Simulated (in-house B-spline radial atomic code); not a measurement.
# RPA and G0W0 on PBEsol: Fr V (Fr4+)

Configuration [Xe] 4f14 5d10 6s2 6p3, highest spin, mean-field start PBEsol. Computed with an all-electron radial atomic-structure program (B-spline basis): all electrons, scalar-relativistic (spin-free one-electron X2C), finite nucleus, each spin shell either full or empty, empty states to l = 9 with an (l + 1/2)⁻⁴ tail; G0W0 by contour deformation at full frequency.

Without the two-electron picture change, the correlation of inner shells comes somewhat too large for so heavy an element.

Spin-orbit coupling, left out, splits p levels strongly here.

Command:
```bash
python run_gw.py task.json out
```
Settings (radii: box in bohr, nucleus in fm):
```
Z                        87
electrons                83
configuration            [Xe] 4f14 5d10 6s2 6p3
hamiltonian              x2c
method                   pbesol
lmax                     9
rms_radius               5.6951
spin_polarised           True
box_radius               11.96
intervals                67
```

Time taken, with all properties: 17 s on 1 thread of Arm Neoverse N1, with other jobs on the host.

Energies (hartree):

```
                                     term         value
                         mean-field total  -24255.03892
Hartree-Fock functional on these orbitals  -24255.05954
                      direct second order       -8.5467
                    second-order exchange        2.1113
                         SOSEX correction        1.9965
```

Question: What is the RPA correlation energy, and what remains with SOSEX?

Answer: RPA gives -7.5543 hartree (-2.48 eV per electron); RPA + SOSEX gives -5.5579, and the second-order doubles -6.4354 hartree (no singles). SOSEX takes back 26 % of the RPA value.

Quasi-particle levels (eV):

| level | occupied | mean field | Σx - vxc | Σc | QP weight | G0W0 |
| --- | --- | --- | --- | --- | --- | --- |
| 6p up | yes | -48.66 | -5.14 | ? | ? | ? |
| 6s down | yes | -64.38 | -3.10 | -2.70 | 0.949 | -70.18 |
| 5d down | yes | -97.10 | -10.87 | 1.08 | 0.890 | -106.90 |
| 6p down | no | -45.80 | 7.04 | -2.72 | 0.945 | -41.49 |

G0W0 = mean field + (Σx - vxc) + Σc, with Σc (partial-wave tail included) taken at the quasi-particle energy. Only the outer levels were computed. Levels of low weight are left out.

Question: Where does G0W0 put 6p up?

Answer: At -54.50 eV, with Σc = -0.70 eV and a quasi-particle weight of 0.945. The tabulated removal energy is 50 ± 1.9 eV (NIST, tabulated theory); the calculation leaves out spin-orbit coupling, Breit and QED terms, and what these don't explain is the method's own error.
